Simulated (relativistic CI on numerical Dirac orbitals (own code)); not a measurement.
Slater and spin-orbit integrals, Es44+

Calculated at this level of theory: Dirac-Coulomb-Breit CI, orbitals from a KLI potential per configuration, a model potential for QED, unscaled Slater integrals (own radial code, finite nucleus).

Slater integrals F^k, G^k are unscaled and averaged over j, outside the closed core [Ar] 3d10; ζ comes from projecting the Hamiltonian with its Breit term on Σ l·s of the shell.

- 4s2 4p6 4d10 4f9: F^2(4f,4f) = 373050, F^4(4f,4f) = 243930, F^6(4f,4f) = 178640, ζ(4f) = 45744 cm⁻¹; <r>(4f) = 0.2832, <r^2>(4f) = 0.09148 (bohr units).
- 4s2 4p6 4d9 4f10: ζ(4d) = 226340, F^2(4f,4f) = 372530, F^4(4f,4f) = 243570, F^6(4f,4f) = 178370, F^2(4d,4f) = 332720, F^4(4d,4f) = 216000, G^1(4d,4f) = 341740, G^3(4d,4f) = 235100, G^5(4d,4f) = 172540, ζ(4f) = 45457 cm⁻¹; <r>(4d) = 0.3019, <r^2>(4d) = 0.1045, <r>(4f) = 0.2835, <r^2>(4f) = 0.0917 (bohr units).
- 4s2 4p5 4d10 4f10: ζ(4p) = 2.0481e+06, F^2(4f,4f) = 372570, F^4(4f,4f) = 243600, F^6(4f,4f) = 178390, F^2(4p,4f) = 341280, G^2(4p,4f) = 273960, G^4(4p,4f) = 199840, ζ(4f) = 45357 cm⁻¹; <r>(4p) = 0.2949, <r^2>(4p) = 0.09901, <r>(4f) = 0.2835, <r^2>(4f) = 0.09168 (bohr units).

Averages of the first 8 configurations, taken without configuration mixing, which lowers the lowest level and can move excited configurations by several eV; other configurations of the list can lie among them:

```tsv
Configuration	Parity	States	Average energy above the lowest level (eV)
4s2 4p6 4d10 4f9	odd	2002	56.5
4s2 4p6 4d9 4f10	even	10010	475.1
4s2 4p5 4d10 4f10	odd	6006	946.6
4s2 4p6 4d10 4f7 5s2	odd	3432	803.7
4s 4p6 4d10 4f10	even	2002	1393.9
4p6 4d10 4f11	odd	364	2735.2
4p6 4d10 4f10 5s	even	2002	3102.7
4p6 4d10 4f9 5s2	odd	2002	3485.8
```

The calculation behind this took 1.5 s of wall time on one thread (processor not recorded).
